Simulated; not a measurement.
Two members of one family (Series CuX(CO)), computed with an electronic-structure code in the gas phase. The two geometries come from different levels. Binding counts from free atoms in the multiplicity of their measured ground term, without zero-point energy. Names give formal oxidation states. The structures are stationary points that may keep the symmetry of their start.

First: Cu(CO)(OMe) (singlet, charge 0, PBE-D4/def2-SVP geometry).

```xyz
8

Cu    0.540   -0.477    1.063
C     0.651   -1.668    2.359
O     0.664   -2.483    3.177
O     0.420    0.703   -0.229
C    -0.387    0.922   -1.335
H    -1.469    1.062   -1.074
H    -0.348    0.091   -2.086
H    -0.072    1.849   -1.876
```

```csv
level,HOMO (eV),LUMO (eV),gap (eV),binding per atom (eV)
PBE-D4/def2-TZVP,-5.46,-3.11,2.35,4.30
PBE0-D4/def2-SVP,-6.25,-2.14,4.11,4.15
PBE0-D4/def2-TZVPD,-6.64,-2.38,4.26,4.08
CAM-B3LYP-D4/def2-TZVP,-7.91,-1.22,6.69,4.10
ωB97M-V/def2-TZVP,-8.79,-0.14,8.65,4.10
```

Metal–donor distances: 1 × C 1.76 Å, 1 × O 1.75 Å.

Second: Cu(CO)(SMe) (singlet, charge 0, r2SCAN-D4/def2-SVP geometry).

```xyz
8

Cu   -0.622    0.935   -0.873
C    -1.951    2.120   -0.711
O    -2.804    2.869   -0.578
S     0.963   -0.463   -1.103
C     1.073   -1.234    0.562
H     1.321   -0.497    1.339
H     1.879   -1.980    0.525
H     0.141   -1.750    0.837
```

What does the change do? Estimate second minus first.


| level | Δ HOMO (eV) | Δ LUMO (eV) | Δ gap (eV) | Δ binding per atom (eV) |
| --- | --- | --- | --- | --- |
| PBE-D4/def2-TZVP | 0.38 | -0.18 | -0.55 | -0.15 |
| PBE0-D4/def2-SVP | 0.54 | -0.16 | -0.70 | -0.12 |
| PBE0-D4/def2-TZVPD | 0.60 | -0.16 | -0.76 | -0.11 |
| CAM-B3LYP-D4/def2-TZVP | 0.76 | -0.16 | -0.92 | -0.14 |
| ωB97M-V/def2-TZVP | 0.82 | -0.18 | -1.00 | -0.11 |

Metal–donor distances: 1 × C 1.79 Å, 1 × S 2.13 Å.

Time and hardware: 20 timed runs behind this (inputs of 8 atoms) needed 0.6 to 16 s of wall time each (median 2.9 s), on 4 threads of AMD EPYC 9R45 or Arm Neoverse V2. Of these: PBE0-D4/def2-SVP single point (2 runs), 0.6 to 1.1 s each; CAM-B3LYP-D4/def2-TZVP single point (2 runs), 1.3 to 2.8 s each; wB97M-V/def2-TZVP single point (2 runs), 3 to 7.5 s each; PBE-D4/def2-SVP relaxation, 16 s. The times give a sense of scale, and aren't a controlled comparison. The hosts were shared, and the program was a development build.
